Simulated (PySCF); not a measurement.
# Two-component Hartree-Fock for Pu⁴⁺ (plutonium, charge +4)

Start: [Rn] 5f4; 5f5/2 filled at m_j = -1/2, +1/2, +3/2, +5/2. Calculated with PySCF 2.14 in dyall-v2z (26s23p17d12f2g, 282 functions): generalised Hartree-Fock with the X2C-1e Hamiltonian and a Gaussian nucleus; one run each with spin-orbit coupling (SO) switched off, then screened by Boettger's factors.

| spinor shell | electrons | ε, spin-free (eV) | ε, screened SO (eV) | weight of nominal j (screened SO) | rms radius, screened SO (bohr) |
| --- | --- | --- | --- | --- | --- |
| 1s1/2 | 2 | -122621.2 | -122529.6 | 1.000 | 0.0148 |
| 2s1/2 | 2 | -23334.1 | -23304.5 | 1.000 | 0.0599 |
| 2p1/2 | 2 | -19312.8 | -22469.3 | 1.000 | 0.0501 |
| 2p3/2 | 4 | -19312.8 | -18207.4 | 1.000 | 0.0599 |
| 3s1/2 | 2 | -6053.5 | -6043.5 | 1.000 | 0.153 |
| 3p1/2 | 2 | -4929.8 | -5663.7 | 1.000 | 0.145 |
| 3p3/2 | 4 | -4929.8 | -4664.6 | 1.000 | 0.164 |
| 3d3/2 | 4 | -3954.2 | -4071.2 | 1.000 | 0.143 |
| 3d5/2 | 6 | -3954.2 | -3869.6 | 1.000 | 0.148 |
| 4s1/2 | 2 | -1641.0 | -1637.4 | 1.000 | 0.328 |
| 4p1/2 | 2 | -1268.6 | -1463.7 | 1.000 | 0.328 |
| 4p3/2 | 4 | -1268.6 | -1196.7 | 1.000 | 0.365 |
| 4d3/2 | 4 | -891.91 | -920.31 | 1.000 | 0.364 |
| 4d5/2 | 6 | -891.91 | -870.16 | 1.000 | 0.375 |
| 4f5/2 | 6 | -498.48 | -504.43 | 0.998 | 0.364 |
| 4f7/2 | 8 | -498.48 | -490.59 | 0.998 | 0.370 |
| 5s1/2 | 2 | -415.73 | -414.44 | 1.000 | 0.680 |
| 5p1/2 | 2 | -296.42 | -344.04 | 0.999 | 0.709 |
| 5d3/2 | 4 | -165.39 | -173.48 | 0.949 | 0.885 |
| 5d5/2 | 6 | -165.39 | -158.85 | 0.966 | 0.906 |
| 6s1/2 | 2 | -100.08 | -99.815 | 1.000 | 1.48 |
| 6p1/2 | 2 | -66.870 | -76.595 | 0.989 | 1.62 |
| 6p3/2 | 4 | -66.870 | -63.224 | 0.995 | 1.83 |
| 5f5/2 | 4 | -52.373 | -52.256 | 0.814 | 1.30 |

Task: Where does 5p3/2 lie, and what is the 5p spin-orbit splitting (screened SO)?

Result: At -278.20 eV, 65.845 eV above 5p1/2.

```tsv
quantity	spin-free	screened SO
E (hartree)	-29537.57020	-29636.54698
M_J	4	4
⟨J²⟩	24.011	22.195
⟨L²⟩	42.008	40.771
⟨S²⟩	6.003	5.886
```

The determinant has a definite M_J but mixes levels of different J.

Each row is a mean over spinors that exchange with the open shell spreads, by up to 8.439 eV (5d3/2).

Rows whose weight is well below 1 are mixtures of j = l ± 1/2: exchange outweighs spin-orbit coupling there, and the label is only the starting occupation.

Breit and QED terms are absent; they matter most for the inner s and p1/2 levels.

Densities and radii are taken from the X2C orbitals without a picture-change correction, which distorts them close to the nucleus.

Without spin-orbit coupling the j labels of p, d and f shells carry no meaning; the spin-free column gives the mean over the occupied spinors of each nl shell, and its ⟨J²⟩ belongs to a mixture of degenerate components.

Run times: of two timed runs behind this, the shorter needed 45 s of wall time and the longer 2.7 min, on 8 threads of Intel Xeon Platinum 8259CL. The hosts were shared with other jobs. Work shared with other runs, such as the integrals, isn't counted.
